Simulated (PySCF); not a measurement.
## Radial density of Rn²⁺ (radon, charge +2)

M06, [Xe] 4f14 5d10 6s2 6p4, high-spin 3P determinant. Calculation: PySCF 2.14, in aug-cc-pVQZ-PP with one added diffuse shell each of s, p, d, f, g type with ECP60MDF (8s8p6d4f3g, 117 functions); a scalar-relativistic core potential. This is the valence pseudo-density: the core potential removes the inner electrons and smooths the orbitals near the nucleus.

| r (bohr) | 4πr²ρ (e/bohr) | 4πr²(ρα − ρβ) |
| --- | --- | --- |
| 0.00239 | 1.356e-05 | 0.0000 |
| 0.00402 | 3.647e-05 | 0.0000 |
| 0.00676 | 9.106e-05 | 0.0000 |
| 0.0114 | 0.0002011 | 0.0000 |
| 0.0191 | 0.0003899 | 0.0000 |
| 0.0322 | 0.0005981 | 0.0000 |
| 0.0541 | 0.0007592 | 0.0000 |
| 0.0910 | 0.001429 | 0.0000 |
| 0.153 | 0.008822 | 0.0002 |
| 0.257 | 0.1377 | 0.0026 |
| 0.433 | 3.582 | 0.0670 |
| 0.728 | 23.92 | 0.2698 |
| 1.22 | 13.38 | 0.1730 |
| 2.06 | 4.275 | 1.2765 |
| 3.46 | 0.5585 | 0.2212 |
| 5.83 | 0.004124 | 0.0019 |
| 9.80 | 1.100e-05 | 0.0000 |

Energies and moments cover only the electrons outside the core potential. Spin-orbit coupling is strong in this species (close to jj coupling), so the high-spin LS determinant is a model state, not a physical level.
